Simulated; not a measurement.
A nudged elastic band was laid between two geometries of CH₆SeSi (9 atoms, charge 0, multiplicity 1).

Level of theory: RKS PBE-D4/def2-SVP.

| Item | Value |
| --- | --- |
| movable images | 5 |
| climbing image | yes |
| spring | 5.0 eV/Å² |
| optimiser | quadratic models (default) |
| start path | through a guess of the saddle point |
| force threshold | 0.03 eV/Å |
| iteration limit | 60 |
| end points | relaxed |

Initial state:

```xyz
9
Properties=species:S:1:pos:R:3
C -0.869 0.613 -0.599
Si 0.490 -0.631 -0.195
Se 1.854 0.074 1.528
H -1.473 0.257 -1.460
H -0.433 1.598 -0.854
H -1.549 0.748 0.266
H 1.444 -0.793 -1.346
H -0.116 -1.972 0.131
H 0.741 0.059 2.513
```

Final state:

```xyz
9
Properties=species:S:1:pos:R:3
C -0.996 0.815 -0.764
Si -0.442 -1.030 -0.446
Se 1.352 -0.273 1.257
H -1.498 0.800 -1.758
H -0.201 1.589 -0.821
H -1.766 1.144 -0.035
H 0.835 -0.962 -1.340
H 2.081 -1.568 1.308
H 0.723 -0.562 2.582
```

Task: What changes between the two ends?

Result: Bonds broken: Si2–H8. Bonds formed: Se3–H8.

Task: What energy profile does the band end with?

Result: The forces met the threshold. The highest image is number 4 of 0 to 6, 2.51 eV above the first end and 0.22 eV above the last; the last end lies 2.29 eV above the first. Neighbouring images differ by up to 1.4 eV, so the band resolves the path poorly. A vibrational analysis at the climbing image gives one clearly imaginary mode, 514i cm⁻¹: a first-order saddle point. The orbitals stay closed-shell, which can raise the energy where a bond breaks towards radicals; this wasn't checked here.

| image | path coordinate (Å) | energy (eV) | Si2–H8 (Å) | Se3–H8 (Å) |
| --- | --- | --- | --- | --- |
| 0 | 0.00 | 0.00 | 1.51 | 3.17 |
| 1 | 0.61 | 0.07 | 1.50 | 3.02 |
| 2 | 1.22 | 0.75 | 1.50 | 2.54 |
| 3 | 1.83 | 2.12 | 1.64 | 1.96 |
| 4 | 2.44 | 2.51 | 2.21 | 1.53 |
| 5 | 3.07 | 2.35 | 2.83 | 1.48 |
| 6 | 3.69 | 2.29 | 3.12 | 1.49 |

Task: What is the geometry of the highest image?

Result: 
```xyz
9
Properties=species:S:1:pos:R:3
C -0.993 0.751 -0.718
Si -0.195 -0.989 -0.466
Se 1.725 -0.291 1.340
H -1.535 0.702 -1.690
H -0.269 1.589 -0.778
H -1.751 0.974 0.059
H 1.036 -0.814 -1.390
H 1.216 -1.705 1.079
H 0.854 -0.263 2.547
```

Run time: 31 s on 2 threads of AMD EPYC 9R45 96-Core Processor (Zen 5), on a shared host, peak memory 0.15 GiB.
